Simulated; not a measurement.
A set of 12 reactions (redistribution), with CCSD(T)/CBS values in kJ/mol:

| reaction | ΔE |
| --- | --- |
| `C[Si](S)(Cl)Cl` + `S=C1C[SiH2]1` → `S[SiH](Cl)Cl` + `CC1[SiH2]C1=S` | 51.2 |
| `O[Si](O)(Cl)[GeH2][Cl]` + `F[SiH](Cl)Cl` → `O[Si](O)(Cl)Cl` + `F[SiH](Cl)[GeH2][Cl]` | 11.2 |
| `[NH2][Sn][SH]` + `CC(C)[O][Al]([F])[Cl]` → `CC(C)[O][Sn][SH]` + `[NH2][Al]([F])[Cl]` | 10.0 |
| `N[SiH]1CS1` + `C=C(Cl)[SiH2][SiH3]` → `Cl[SiH]1CS1` + `C=C(N)[SiH2][SiH3]` | -36.8 |
| `[OH][Zr]([OH])([F])[SH]` + `[OH][Al]([F])[O][SiH3]` → `[OH][Zr]([F])([F])[SH]` + `[OH][Al]([OH])[O][SiH3]` | 5.2 |
| `[OH][Al]([OH])[OH]` + `O[SiH](F)[SiH2]Br` → `[OH][Al]([OH])[Br]` + `O[SiH2][SiH](O)F` | -10.0 |
| `C[SiH]1SB1N` + `OB(Br)Br` → `NB1[SiH2]S1` + `COB(Br)Br` | 94.4 |
| `OP[SiH3]` + `OCB[SiH3]` → `[SiH3]P[SiH3]` + `OBCO` | -226.7 |
| `[SiH3][SiH2][O][SnH3]` + `[CH3][AlH][SiH3]` → `[SiH3][AlH][SnH3]` + `CO[SiH2][SiH3]` | 85.8 |
| `[GeH3][SeH]` + `[NH2][AlH][Br]` → `[NH2][AlH][SeH]` + `[GeH3][Br]` | 23.6 |
| `O[Si](O)(Cl)[GeH2][Cl]` + `F[SiH2]O[SiH2]Cl` → `F[SiH2][O][GeH2][Cl]` + `O[Si](O)(Cl)[SiH2]Cl` | 89.3 |
| `C[O][Ga]([NH2])[F]` + `Cl[Si](Cl)(Cl)Cl` → `[NH2][Ga]([F])[Cl]` + `CO[Si](Cl)(Cl)Cl` | -86.6 |

Program: an electronic-structure code. Geometries: PBE0-D4/def2-TZVP. ΔE: electronic, gas phase. CBS: MP2 limit from def2 TZ/QZ plus the TZ coupled-cluster correction, frozen cores. This one scheme is used for every species. DFT in def2-TZVPP. B3LYP here is the variant with VWN-RPA as its local correlation; programs differ in this. Elements past krypton have def2 core potentials. For Br, Ga, Ge, Se, Sn, Zr outer-core shells are correlated without core-valence functions, which leaves a few kJ/mol of doubt a bond. Scalar relativity is left out up to krypton. Each species was taken in one conformer, which may not be the lowest.

Give the mean, mean absolute and largest difference (level minus CCSD(T)/CBS, kJ/mol) for: PBE0-D4, ωB97X-V, ωB97M-V, B2PLYP, PBE, r2SCAN, PBE0, B3LYP, HF/def2-TZVPP, CCSD/def2-TZVPP, CCSD(T)/def2-TZVPP, HF/def2-QZVPP, HF/CBS(def2), MP2/CBS(def2). (Estimate.)

The calculation gave: 
```
             level  mean  mean absolute  largest
           PBE0-D4  -3.5            4.1    -16.8
           ωB97X-V  -1.9            4.1     -7.5
           ωB97M-V  -0.5            2.7     -6.3
            B2PLYP  -1.0            2.3      4.6
               PBE  -3.3            6.6    -18.7
            r2SCAN  -2.0            3.1     -9.9
              PBE0  -3.2            5.0    -17.8
             B3LYP  -1.5            4.5     11.3
     HF/def2-TZVPP  -2.3            7.3    -22.1
   CCSD/def2-TZVPP  -0.8            2.4      7.2
CCSD(T)/def2-TZVPP  -1.2            1.9      4.1
     HF/def2-QZVPP  -1.9            7.0    -22.0
      HF/CBS(def2)  -1.8            7.0    -22.0
     MP2/CBS(def2)   1.2            3.4    -10.7
```

The largest T1 diagnostic in the set is 0.017, for `[OH][Zr]([F])([F])[SH]` (customary mark 0.02).

CCSD(T)/CBS is a level of theory with its own doubt, and the functionals carry their triple-zeta basis error, so these figures describe this set and don't rank the functionals.

Wall-clock times of runs on species here (5 to 14 atoms): PBE0-D4/def2-TZVPP single point (47 runs), 0.85 to 7 s each on 2 to 4 threads, plus one NVIDIA H100 GPU for 4 of the runs; B97M-V/def2-TZVPP single point (38 runs), 2.7 to 17 s each on 2 to 4 threads; wB97M-V/def2-TZVPP single point (47 runs), 3 to 25 s each on 2 to 4 threads, plus one NVIDIA H100 GPU for 4 of the runs; PBE0-D4/def2-TZVP relaxation (47 runs), 4.6 s to 2.4 min each on 2 to 4 threads, plus one NVIDIA H100 GPU for 7 of the runs; CCSD(T)/def2-QZVPP single point, 27 s on one NVIDIA H100 GPU, with 2 threads; PBE0-D4/def2-TZVP vibrational analysis (38 runs), 21 s to 4.3 min each on 2 to 4 threads. They ran on various AMD EPYC, Arm Neoverse and Intel Xeon processors (where recorded). Some hosts and some GPUs were shared, and the program was a development build.
